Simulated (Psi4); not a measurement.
C4H7, charge -1, singlet, at a GFN2-xTB geometry (a gas-phase anion, which may not be bound at this level).

Psi4 was given this input:
```
memory 2 GB

molecule {
-1 1
  C    -0.01707892    0.13768366    1.56711869
  C    -0.00258751    0.01589936    0.23872691
  H    -0.01937530   -0.90033578    2.05551585
  C     0.00330867    1.25366579   -0.64010594
  H    -0.00577892    2.15256181   -0.02325221
  H     0.89326881    1.29293502   -1.28777368
  H    -0.87285877    1.28799033   -1.30658702
  C     0.01031081   -1.25397826   -0.63835837
  H     0.00619538   -2.15281432   -0.01577716
  H    -0.86732463   -1.30245721   -1.30263128
  H     0.90215513   -1.29750313   -1.28378223
}

set basis 6-31g*

energy('cam-b3lyp')
print_variables()
```

Problem. What does this run give for the total energy, nuclear repulsion energy, number of basis functions?

Solution. 
```json
{
 "total_energy": "-156.4258 Eh",
 "nuclear_repulsion_energy": "111.0760 Eh",
 "number_of_basis_functions": "74"
}
```

A gas-phase anion may not be bound at this level; its values then depend on the basis.
